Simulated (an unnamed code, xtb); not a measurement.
# Two structures of CH4Ga2

Structure X: a singlet given by its coordinates. Structure Y: `[Ga][CH2][GaH2]`, a singlet. Both are isolated molecules in the gas phase, relaxed with PBE-D3(BJ)/def2-SVP; the shapes shown needn't be the lowest conformers.

X (Å):

```xyz
7

C     0.3424   -1.2667   -0.5120
Ga    1.7485   -0.8369   -1.8958
Ga    2.5934    0.4860   -4.0170
H     0.6940   -2.0317    0.2084
H     0.0722   -0.3437    0.0437
H    -0.5755   -1.6381   -1.0153
H     0.9395    0.4949   -3.0385
```

Close contacts (Å): C1–Ga2 2.02, Ga2–Ga3 2.64, C1–H4 1.11, C1–H5 1.11, C1–H6 1.11, Ga2–H7 1.93, Ga3–H7 1.92.

Y (Å):

```xyz
7

C     0.6527   -1.1992   -0.8194
Ga   -1.3515   -1.5470   -0.5028
Ga    1.2852   -0.1484   -2.3368
H     0.9592   -0.7204    0.1405
H     1.0640   -2.2352   -0.8644
H     1.4048    1.4277   -2.2111
H     1.5632   -0.8568   -3.7278
```

Energies in hartree; the thermal terms are from PBE-D3(BJ)/def2-SVP harmonic frequencies (ideal gas, rigid rotor, one conformer each, 298.15 K, 1 atm) and include the zero-point energy:

|  | X | Y |
| --- | --- | --- |
| E, CCSD(T)/def2-TZVP | −3887.317544 | −3887.321727 |
| zero-point energy | 0.038679 | 0.036424 |
| H(298 K) − E | 0.046004 | 0.043076 |
| G(298 K) − E | 0.006883 | 0.005809 |

Q: Work out ΔE, ΔE₀, ΔH and ΔG for X → Y in kJ/mol (1 Eh = 2625.50 kJ/mol) and the equilibrium ratio [Y]/[X].

A: 1. ΔE = −3887.321727 − (−3887.317544) = −0.004183 Eh = −10.98 kJ/mol.
2. ΔE₀ = ΔE + ΔZPE = −0.004183 + (−0.002255) Eh = −16.90 kJ/mol.
3. ΔH = ΔE + (−0.002928) Eh = −18.67 kJ/mol.
4. ΔG = ΔE + (−0.001074) Eh = −13.80 kJ/mol, so ΔS = (ΔH − ΔG)/T = −16.3 J/(mol K).
5. kT = 0.9442 mEh, so K = [Y]/[X] = exp(−ΔG/kT) = exp(+5.57) ≈ 260.

Structure Y is favoured at this temperature. An error of 4 kJ/mol in ΔG would change K by a factor of 5. PBE-D3(BJ)/def2-SVP gave ΔE the other sign. Mirror images and further conformers aren't counted.

Other levels gave ΔE = +15.4 (PBE-D3(BJ)/def2-SVP); −23.3 (HF/def2-TZVP); −22.7 (MP2/def2-TZVP) kJ/mol. The correlated steps freeze 19 core orbitals; the filled d shell of Ga is correlated, in a basis made for valence electrons. Programs: unnamed code.

Hardware: 12 runs behind this (inputs of 7 atoms), on 2 threads of Intel Xeon 6975P-C (Granite Rapids). The unnamed code was a development build.
